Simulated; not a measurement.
A set of 12 reactions (germylene extrusion), with CCSD(T)/CBS values in kJ/mol:

```csv
reaction,ΔE
`[GeH3][CH2]N1C=C1` → `CN1C=C1` + `[GeH2]`,153.3
`N[C](=O)[GeH2][OH]` → `NC=O` + `[OH][GeH]`,86.6
`[NH2][GeH]([OH])[CH2]F` → `[NH2][GeH]` + `OCF`,143.0
`[SH][GeH3]` → H₂ + `[SH][GeH]`,114.4
`[OH][GeH2][F]` → `[F][GeH]` + H₂O,153.3
`[OH][Ge]([OH])([OH])[SiH3]` → `[OH][Ge][OH]` + `O[SiH3]`,19.6
`[NH2][GeH2][S]CF` → `[NH2][GeH]` + `FCS`,139.1
`C[SiH2][GeH2][CH3]` → `C[SiH3]` + `[CH3][GeH]`,178.4
`C[CH2][GeH2][Cl]` → `C[CH2][Ge][Cl]` + H₂,126.0
`CO[SiH](O)[GeH2][OH]` → `[GeH2]` + `CO[SiH](O)O`,78.5
`C[CH2][GeH2][Cl]` → HCl + `C[CH2][GeH]`,246.1
`[NH2][Ge]([F])([F])[F]` → F₂ + `[NH2][Ge][F]`,715.2
```

Isolated molecules relaxed with PBE0-D4/def2-TZVP; ΔE leaves out vibrations. CCSD(T)/CBS is the MP2 limit (def2-TZVPP, def2-QZVPP) plus CCSD(T) − MP2 in def2-TZVPP, frozen cores. This one scheme is used for every species. DFT in def2-TZVPP. B3LYP here is the variant with VWN-RPA as its local correlation; programs differ in this. For Ge outer-core shells are correlated without core-valence functions, which leaves a few kJ/mol of doubt a bond. Scalar relativity is left out up to krypton. One conformer a species, not always the lowest.

Give the mean, mean absolute and largest difference (level minus CCSD(T)/CBS, kJ/mol) for: r2SCAN-D4, PBE0-D4, ωB97X-V, ωB97M-V, B2PLYP, PBE, r2SCAN, B3LYP, HF/def2-TZVPP, CCSD/def2-TZVPP, HF/def2-QZVPP, MP2/def2-QZVPP, SCS-MP2/def2-QZVPP, HF/CBS(def2). (Estimate.)

The program gave:
```csv
level,mean,mean absolute,largest
r2SCAN-D4,8.8,10.0,15.8
PBE0-D4,5.6,9.0,-14.7
ωB97X-V,7.6,8.2,14.5
ωB97M-V,-8.1,8.1,-18.1
B2PLYP,-9.6,9.6,-14.5
PBE,-17.2,18.3,-68.4
r2SCAN,6.8,8.6,14.5
B3LYP,-29.4,29.4,-47.0
HF/def2-TZVPP,-8.8,23.6,60.3
CCSD/def2-TZVPP,6.0,7.2,17.5
HF/def2-QZVPP,-9.8,25.1,65.8
MP2/def2-QZVPP,17.0,17.0,45.1
SCS-MP2/def2-QZVPP,5.7,6.6,25.4
HF/CBS(def2),-9.9,25.3,66.6
```

The largest T1 diagnostic in the set is 0.016, for `NC=O` (customary mark 0.02).

CCSD(T)/CBS is a level of theory with its own doubt, and the functionals carry their triple-zeta basis error, so these figures describe this set and don't rank the functionals.

Wall-clock times of runs on species here (2 to 14 atoms): PBE0-D4/def2-TZVPP single point (32 runs), 0.05 to 7.5 s each on 2 to 4 threads, plus one NVIDIA H100 GPU for 2 of the runs; wB97X-V/def2-TZVPP single point (32 runs), 0.15 to 16 s each on 2 to 4 threads, plus one NVIDIA H100 GPU for 2 of the runs; CCSD(T)/def2-TZVPP single point (32 runs), 0.1 s to 5.6 min each on 2 to 4 threads, plus one NVIDIA H100 GPU for 5 of the runs; PBE0-D4/def2-TZVP vibrational analysis (27 runs), 0.15 s to 3.1 min each on 2 to 4 threads. They ran on various AMD EPYC, Arm Neoverse and Intel Xeon processors (where recorded). Some hosts and some GPUs were shared with other jobs. The program was a development build.
